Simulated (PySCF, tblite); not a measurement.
Isomers of C4H4FO2S (doublet state). Level: GFN2-xTB in tblite, geometry and Hessian alike; calculated harmonic values, unscaled, isolated species. Errors from tens to a few hundred cm⁻¹ against measured bands are possible. One conformer each. Open shells enter through the occupations alone, without spin polarisation, and single modes of such species can be off by tens of per cent.

Electronic energies: B3LYP/pcH-1 single points on the GFN2-xTB geometries (PySCF, gas phase).

| SMILES | electronic energy, lowest = 0 (kcal/mol) |
| --- | --- |
| O=S1(=O)C=C[C](F)C1 | 50.5 |
| OC1=C(O)S[C@@H](F)[CH]1 | 1.6 |
| C[C]1OC(=S)O[C@H]1F | 0.0 |

How do GFN2-xTB zero-point energies change the relative energies?

```csv
SMILES,ZPE (kcal/mol),of it from modes above 1550 cm⁻¹,electronic (kcal/mol),"with ZPE, lowest = 0 (kcal/mol)",lowest mode (cm⁻¹),rings
C[C]1OC(=S)O[C@H]1F,47.0,17.0,0.0,0.0,73,1
OC1=C(O)S[C@@H](F)[CH]1,46.4,18.7,1.6,1.1,83,1
O=S1(=O)C=C[C](F)C1,46.4,17.5,50.5,49.9,36,1
```

The zero-point energies span 0.6 kcal/mol, from `O=S1(=O)C=C[C](F)C1` to `C[C]1OC(=S)O[C@H]1F`. The order is unchanged.

And how do the electronic energies of GFN2-xTB itself compare?

`C[C]1OC(=S)O[C@H]1F` 0.0; `OC1=C(O)S[C@@H](F)[CH]1` 8.9; `O=S1(=O)C=C[C](F)C1` 32.7 kcal/mol, lowest = 0. Against the energies above, taken from the same isomer `C[C]1OC(=S)O[C@H]1F`, the largest difference is 17.8 kcal/mol.

What do entropy and thermal enthalpy add at 298.15 K and 1 bar (rigid rotor, harmonic oscillator, one conformer each)?

| SMILES | point group | symmetry number | S (cal/(mol K)) | H − H(0) (kcal/mol) | ZPE + H − H(0) − TS (kcal/mol) |
| --- | --- | --- | --- | --- | --- |
| C[C]1OC(=S)O[C@H]1F | C1 | 1 | 91.2 | 5.63 | 25.4 |
| OC1=C(O)S[C@@H](F)[CH]1 | C1 | 1 | 89.2 | 5.67 | 25.5 |
| O=S1(=O)C=C[C](F)C1 | Cs | 1 | 88.4 | 5.37 | 25.4 |

S holds R ln(2S + 1) for the spin.

Wall-clock times with 12 atoms in the input: PySCF (3 runs), 67 to 73 s each. They ran on one thread of Arm Neoverse V1 or Arm Neoverse V2. Each time covers all that its run computed. The hosts were shared, so the times are rough.
